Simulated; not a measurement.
Values are calculated unless marked as measured or tabulated.
The hassium ion Hs1.75+, configuration [Hg] 5f14 6p(1/2: 2, 3/2: 3.25) 6d5 7s2 (fractional occupations, a model configuration). Level of theory: Dirac Kohn-Sham, PBE, spin-unpolarised, spherical densities, point nucleus; open shells fill j = l - 1/2 first (a radial shooting solver on a logarithmic mesh with Libxc functionals).

X-ray form factor f0, the Fourier transform of the density (f0(0) = 106.25):

| sin(theta)/lambda (1/angstrom) | f0 (electrons) |
|---|---|
| 0.05 | 105.073 |
| 0.1 | 101.870 |
| 0.15 | 97.402 |
| 0.2 | 92.428 |
| 0.25 | 87.440 |
| 0.3 | 82.661 |
| 0.4 | 73.951 |
| 0.5 | 66.386 |
| 0.6 | 59.927 |
| 0.8 | 49.917 |
| 1 | 42.785 |
| 1.25 | 36.319 |
| 1.5 | 31.324 |
| 2 | 23.482 |

Time and hardware: the calculation behind this took 0.26 s of wall time on one thread (processor not recorded).
